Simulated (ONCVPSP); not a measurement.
## protactinium (Pa) ONCV: all-electron and pseudo phase curves

protactinium, optimised norm-conserving Vanderbilt (ONCV), made with ONCVPSP 4.0.1 (LDA (Perdew-Wang 92), scalar-relativistic). Core [Xe] 4f14, reference 5d10 5f2 6s2 6p6 6d1 7s0.5 (charge +1.5). Waves: 6s+7s: rc 2.80 bohr, ncon 3, nbas 6, qcut 4.3 1/bohr, 2 projectors; 6p: rc 2.40 bohr, ncon 4, nbas 7, qcut 5.2 1/bohr, 1 projector; 5d+6d: rc 1.75 bohr, ncon 3, nbas 8, qcut 8.9 1/bohr, 3 projectors, debl 0.5 Ha; 5f: rc 1.60 bohr, ncon 3, nbas 8, qcut 9.6 1/bohr, 1 projector. Local part: polynomial inside 1.35 bohr (lpopt 5, dvloc0 6 Ha). Core correction: Teter function, fcfact 4.5, rcfact 1.6.

The phase is arctan(r·R′/R) of the radial function R(r), unwrapped; energies in Ha, scanned from -5 to 5 Ha. A pole is an energy at which the radial function vanishes at the test radius. The pseudo phase is shifted by a multiple of π to meet the all-electron one at the reference energy, and phase errors are pseudo minus all-electron; the curves can meet again beyond the range given. Levels narrower than the energy grid can be missing from the lists of poles.

A narrow feature of the pseudo curve, probably an extra level, lies near -0.24 Ha in the s channel; the grid steps over it, so the window and error are not given (n/a).

```
channel  radius (bohr)  reference energy (Ha)  poles, all-electron      poles, pseudo  unbroken range about the reference energy with phases within 0.05 rad  phase error 1 Ha above the reference energy (rad)
      s           2.84                  -0.44          -1.97, 1.37        -1.97, 1.41                                                                    n/a                                                n/a
      p           2.44                  -1.17          -0.66, 4.22  -0.69, 0.80, 4.95                                                             below -0.2                                             -0.055
      d           1.78                  -0.41          -3.62, 4.13        -3.62, 4.13                                                        the whole range                                             -0.000
      f           1.63                  -0.43                 0.76               0.80                                                              below 2.2                                             +0.006
```

Note: ghosts flagged at negative energy: s at -5.4 eV; no localised positive-energy state flagged. A true bound ghost makes a file unfit for plane-wave use.

Phases in the s channel:

```csv
E (Ha),all-electron,pseudo
-4.96,1.427,1.427
-4.48,1.416,1.416
-4.00,1.401,1.401
-3.52,1.380,1.380
-3.04,1.348,1.348
-2.56,1.280,1.280
-2.08,-0.973,-0.974
-1.60,-1.809,-1.810
-1.12,-1.984,-1.986
-0.64,-2.490,-2.491
-0.16,-3.984,-3.946
0.32,-4.472,-4.465
0.80,-4.620,-4.615
1.28,-4.700,-4.695
1.76,-4.762,-4.758
2.24,-4.833,-4.830
2.72,-4.960,-4.965
3.20,-5.468,-5.673
3.68,-7.291,-7.459
4.16,-7.638,-7.698
4.64,-7.737,-7.778
```

Cost: the ONCVPSP run behind this took 4.6 s (wall time) on one thread (processor not recorded).
